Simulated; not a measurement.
All-electron atom: U in [Rn] 5f3 6d1 7s2 (the NIST ground configuration). All-electron calculation, Dirac Kohn-Sham, BLYP, spin-unpolarised, spherical densities, finite nucleus; open shells are shared between the two j in proportion to 2j + 1; Fermi nuclear charge, rms radius 5.8571 fm. Program: a radial shooting solver on a logarithmic mesh with Libxc functionals.

Radial electron density D(r) = 4 pi r^2 rho(r):

| r (bohr) | D(r) (e/bohr) |
|---|---|
| 0.0006412 | 12.56 |
| 0.0007524 | 15.66 |
| 0.000883 | 19.44 |
| 0.001036 | 24.01 |
| 0.001216 | 29.50 |
| 0.001427 | 36.03 |
| 0.001675 | 43.68 |
| 0.001965 | 52.53 |
| 0.002306 | 62.57 |
| 0.002706 | 73.72 |
| 0.003176 | 85.74 |
| 0.003727 | 98.25 |
| 0.004373 | 110.7 |
| 0.005132 | 122.2 |
| 0.006023 | 132.0 |
| 0.007124 | 139.2 |
| 0.008361 | 142.5 |
| 0.009811 | 141.9 |
| 0.01151 | 138.0 |
| 0.01351 | 132.1 |
| 0.01586 | 126.8 |
| 0.01861 | 125.2 |
| 0.02184 | 129.7 |
| 0.02562 | 141.0 |
| 0.03007 | 156.6 |
| 0.03529 | 171.2 |
| 0.04141 | 178.1 |
| 0.0486 | 173.4 |
| 0.05703 | 159.8 |
| 0.06692 | 146.7 |
| 0.07853 | 144.6 |
| 0.09216 | 156.0 |
| 0.1082 | 170.2 |
| 0.1269 | 170.3 |
| 0.1489 | 149.2 |
| 0.1748 | 120.5 |
| 0.2051 | 106.2 |
| 0.2407 | 113.3 |
| 0.2825 | 124.1 |
| 0.3315 | 116.8 |
| 0.389 | 89.96 |
| 0.4565 | 61.19 |
| 0.5357 | 45.01 |
| 0.6286 | 39.81 |
| 0.7377 | 35.85 |
| 0.8657 | 28.62 |
| 1.016 | 20.61 |
| 1.202 | 14.67 |
| 1.41 | 11.29 |
| 1.655 | 8.621 |
| 1.942 | 6.038 |
| 2.279 | 3.845 |
| 2.675 | 2.376 |
| 3.139 | 1.554 |
| 3.683 | 1.084 |
| 4.322 | 0.7412 |
| 5.072 | 0.4530 |
| 5.952 | 0.2341 |
| 6.985 | 0.09891 |
| 8.197 | 0.03334 |
| 9.619 | 0.008831 |
| 11.29 | 0.001816 |
| 13.25 | 0.0002879 |

D(r) has 4 maxima, at r = 0.00884, 0.0421, 0.117, 0.292 bohr, and minima at 0.0180, 0.0743, 0.208 bohr, inside which lie 2.07, 10.90, 30.14 electrons.

Cost: the calculation behind this took 0.2 s of wall time on one thread (processor not recorded).
